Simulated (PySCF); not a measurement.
**[Er(Cp)]2+ relaxed at several levels**

Computed with PySCF 2.14.0, def2-SVP on the ligands, density fitting, scalar-relativistic core potentials, no spin-orbit coupling, vacuum. Each row is relaxed at its own level from the same template. Distances are means of the shortest metal–ligand contacts, charges and spins Mulliken's; removal energies are rigid, with the ligand's formal charge and no counterpoise, so too large; for an anion taken off a cation in vacuum most of it is the attraction of opposite charges, and multiply charged cations can part far more cheaply with an electron moved from ligand to metal. lcecp potentials hold a fixed number of 4f electrons in the core, out of states, spins and gaps. Ligands: Cp cyclopentadienyl.

| level | basis on the metal | point group | M–Cp (Å) | charge on M (e) | removal of one Cp (eV) | strongest infrared band, degenerate modes summed (cm⁻¹) | unstable modes (below −25 cm⁻¹) |
| --- | --- | --- | --- | --- | --- | --- | --- |
| PBE0 | lcecp-1-SVP with ECP57 | C5v | 2.475 | 1.48 | 25.52 | 3221 | 0 |

Problem. What does the calculation give for r2SCAN, lcecp-1-SVP with ECP57?

Solution. point group: C5v, M–Cp (Å): 2.485, charge on M (e): 1.48, removal of one Cp (eV): 25.30, unstable modes (below −25 cm⁻¹): not given.
```xyz
11

Er    0.0000    0.0000   -0.5641
C     1.2149    0.0000    1.6033
C     0.3754    1.1554    1.6033
C    -0.9829    0.7141    1.6033
C    -0.9829   -0.7141    1.6033
C     0.3754   -1.1554    1.6033
H     2.3107    0.0000    1.6440
H     0.7140    2.1976    1.6440
H    -1.8694    1.3582    1.6440
H    -1.8694   -1.3582    1.6440
H     0.7140   -2.1976    1.6440
```

One start shape was tried for each, so a minimum needn't be the lowest isomer.

Timing: 7 timed runs behind this (inputs of 11 atoms) needed 0.2 s to 2 min of wall time each (median 52 s), on 2 threads of Arm Neoverse V2 or Intel Xeon Platinum 8259CL (Skylake/Cascade Lake). The hosts were shared with other jobs, which can slow a run.
